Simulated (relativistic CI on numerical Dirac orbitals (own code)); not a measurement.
**What each ingredient does to the levels of Hs¹⁰⁰⁺**

Base calculation: Dirac-Coulomb-Breit CI, orbitals from a KLI potential per configuration, a model potential for QED, unscaled Slater integrals.

Configuration list (outside the closed core 1s2): 2s²2p⁴, 2s2p⁵, 2p⁶, 2s²2p³3s, 2s²2p³3p, 2s²2p³3d, 2p⁵3s, 2p⁵3p, 2s2p⁴3s, 2p⁵3d, 2s2p⁴3p, 2s²2p³4s, 2s²2p³4p, 2s2p⁴3d, 2s²2p³4d, 2s²2p²3s². Levels of other configurations are missing.

The lowest level and the first level of each name with at least 55 % of one term (blank where a level has no safe partner in the second run):

```
        Level  Base (eV)  Shift (eV)
   2s²2p⁴ ³P2        0.0         0.0
   2s²2p⁴ ¹S0      111.7        +1.5
   2s²2p⁴ ³P1     9067.1        -2.4
   2s²2p⁴ ¹D2     9078.5        -2.4
   2s2p⁵ ³P°2     9807.5        -1.2
   2s2p⁵ ¹P°1     9962.1        -0.6
   2s²2p⁴ ³P0    18256.0        +4.2
   2s2p⁵ ³P°0    18922.6        -2.5
   2s2p⁵ ³P°1    18965.0        -2.3
      2p⁶ ¹S0    19841.7        -9.5
 2s²2p³3p ³P0    20639.9        -3.1
2s²2p³3d ³P°0    20762.2        -3.0
2s²2p³3s ³D°3    26765.1        -3.1
2s²2p³3s ³S°1    26771.7        -3.3
```

At this charge energies of transitions that change n are usually good to better than 1 %, and those within a shell (Δn = 0) to a few per cent.

Task: One thing was changed in a second run, which moved the levels as shown. Which?
A. Breit term removed
B. configuration mixing switched off
C. QED terms removed

Result: B. Configuration mixing switched off. Without mixing, levels that were pushed by configurations of the same parity and J return to their single-configuration places.

LS names give the leading component of a level, which can be under half, so a name can repeat, a term be missing and a line seem to break the LS rules.

Of two timed runs behind this, the shorter took 2.1 s of wall time and the longer 2.2 s, on one thread (processor not recorded).
